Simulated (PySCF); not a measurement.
Compound: C₆H₇NOS.
Numbering: `[H]/[N:1]=[CH:2]/[c:3]1[cH:4][cH:5][c:6]([CH2:7][OH:8])[s:9]1` (hydrogens: H10 on N1; H11 on C2; H12 on C4; H13 on C5; H14, H15 on C7; H16 on O8)

Cartesian coordinates in Å at the GFN2-xTB level; atoms count from 1:
```xyz
16
C6H7NOS angstrom
N      2.972    1.397    1.280
C      2.709    0.467    0.466
C      1.350    0.138    0.141
C      0.898   -0.835   -0.716
C     -0.501   -0.888   -0.796
C     -1.116    0.045   -0.008
C     -2.587    0.236    0.198
O     -3.117   -0.660    1.151
S      0.032    1.003    0.862
H      3.959    1.563    1.454
H      3.455   -0.157   -0.050
H      1.555   -1.483   -1.268
H     -1.042   -1.584   -1.411
H     -3.122    0.019   -0.730
H     -2.788    1.275    0.493
H     -2.665   -0.525    1.992
```

Mulliken charges (e) from the PBE0/pcSseg-1 density (PySCF), one withheld:

| atom | bonded to | charge |
| --- | --- | --- |
| N1 | C2 H10 | -0.3535 |
| C2 | N1 C3 H11 | +0.1708 |
| C3 | C2 C4 S9 | -0.4037 |
| C4 | C3 C5 H12 | +0.0050 |
| C5 | C4 C6 H13 | +0.0376 |
| C6 | C5 C7 S9 | -0.4944 |
| C7 | C6 O8 H14 H15 | +0.2137 |
| O8 | C7 H16 | ? |
| S9 | C6 C3 | +0.3914 |
| H10 | N1 | +0.1728 |
| H11 | C2 | +0.0771 |
| H12 | C4 | +0.0828 |
| H13 | C5 | +0.0808 |
| H14 | C7 | +0.1276 |
| H15 | C7 | +0.1099 |
| H16 | O8 | +0.2270 |

What is the charge on O8?

The charges add up to the total charge, 0. The others sum to +0.4449, which leaves -0.4449 e for O8 (alcohol oxygen); the computed value is -0.4450, the difference coming from rounding.

Add each hydrogen's charge to the atom that carries it.

N1 -0.1807, C2 +0.2479, C4 +0.0878, C5 +0.1184, C7 +0.4512, O8 -0.2180. Atoms without hydrogen keep their charges.

Across which bond do the charges differ most?

S9–C6: +0.3914 on S9 against -0.4944 on C6, a difference of 0.8858 e. The lower charge is on the less electronegative element of the two (Pauling values: C 2.55, S 2.58).

Take the bonds between elements whose Pauling electronegativities differ by more than 0.25. In how many does the more electronegative atom carry the lower charge?

In 6 of 9; it doesn't in C2–H11, C7–H14 and C7–H15.

How much positive and how much negative charge does this set hold in all?

+1.6965 e on 12 atoms and -1.6966 e on 4.

The Mulliken scheme counts on each atom the diagonal of the density matrix times the overlap matrix over that atom's basis functions. Isolated species at its GFN2-xTB geometry (one conformer only).

The PBE0/pcSseg-1 NMR shielding run behind this (16 atoms in its input) took 37 s on one thread (processor not recorded).
